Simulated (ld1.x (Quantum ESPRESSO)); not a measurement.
# Scattering properties, TM potential for Ba (Z = 56)

barium, norm-conserving Troullier–Martins (Kleinman–Bylander form), made with ld1.x (Quantum ESPRESSO) 7.5 (revPBE, scalar-relativistic). Core [Kr] 4d10 5s2, reference 5p6 5d0 6s1.5 6p0.5. Waves: 5p (bound): rc 3.20 bohr; 5d (bound, empty): rc 3.50 bohr; 6s (bound): rc 3.85 bohr. Local part: the s channel. Core correction: Bessel-smoothed model core inside 1.70 bohr.

Occupied shells without a wave of their own: 6p. They enter only through the test configuration that unscreens the potential, and ld1.x also counts them in the model core charge.

The phase is arctan(r·u′/u) with u = r·R(r), unwrapped; energies in Ry, scanned from -3 to 5 Ry. A pole is an energy at which the radial function vanishes at the test radius. The pseudo phase is shifted by a multiple of π to meet the all-electron one at the reference energy, and phase errors are pseudo minus all-electron; the curves can meet again beyond the range given. Levels narrower than the energy grid can be missing from the lists of poles.

Problem. For each channel, where are the poles, and over which energies does the pseudopotential scatter like the atom?

Solution.

```csv
channel,radius (bohr),reference energy (Ry),"poles, all-electron","poles, pseudo",unbroken range about the reference energy with phases within 0.05 rad,phase error 1 Ry above the reference energy (rad)
s,4.18,-0.26,"-2.50, 0.72, 4.46","0.62, 2.68",-2.5 to 1.0,-0.030
p,4.18,-1.42,"-1.39, 1.39","-1.39, 2.16",below -0.4,+0.051
d,4.18,-0.18,"0.10, 2.68","0.11, 3.53",below 0.6,+0.123
```

ld1.x takes every shell without a wave as core, so the model core holds the 6p electrons as well and exchange and correlation see them twice. This cancels in the reference configuration, but the file is broken for other ones, and its errors say nothing about a proper core correction.

Phases in the p channel:

| E (Ry) | all-electron | pseudo |
| --- | --- | --- |
| -3.00 | 1.422 | 1.423 |
| -2.76 | 1.414 | 1.415 |
| -2.52 | 1.405 | 1.406 |
| -2.28 | 1.393 | 1.395 |
| -2.04 | 1.377 | 1.379 |
| -1.80 | 1.352 | 1.355 |
| -1.56 | 1.269 | 1.275 |
| -1.32 | -1.701 | -1.697 |
| -1.08 | -1.788 | -1.779 |
| -0.84 | -1.837 | -1.822 |
| -0.60 | -1.900 | -1.871 |
| -0.36 | -2.005 | -1.943 |
| -0.12 | -2.232 | -2.065 |
| 0.12 | -2.915 | -2.324 |
| 0.36 | -3.994 | -2.990 |
| 0.60 | -4.403 | -3.899 |
| 0.84 | -4.560 | -4.307 |
| 1.08 | -4.643 | -4.478 |
| 1.32 | -4.698 | -4.569 |
| 1.56 | -4.742 | -4.626 |
| 1.80 | -4.782 | -4.667 |
| 2.04 | -4.824 | -4.698 |
| 2.28 | -4.876 | -4.725 |
| 2.52 | -4.954 | -4.750 |
| 2.76 | -5.104 | -4.775 |
| 3.00 | -5.539 | -4.802 |
| 3.24 | -6.809 | -4.834 |
| 3.48 | -7.426 | -4.876 |
| 3.72 | -7.611 | -4.940 |
| 3.96 | -7.696 | -5.057 |
| 4.20 | -7.746 | -5.355 |
| 4.44 | -7.780 | -6.395 |
| 4.68 | -7.805 | -7.305 |
| 4.92 | -7.826 | -7.561 |

Timing: the calculation behind this took 1.7 s of wall time on one thread (processor not recorded).
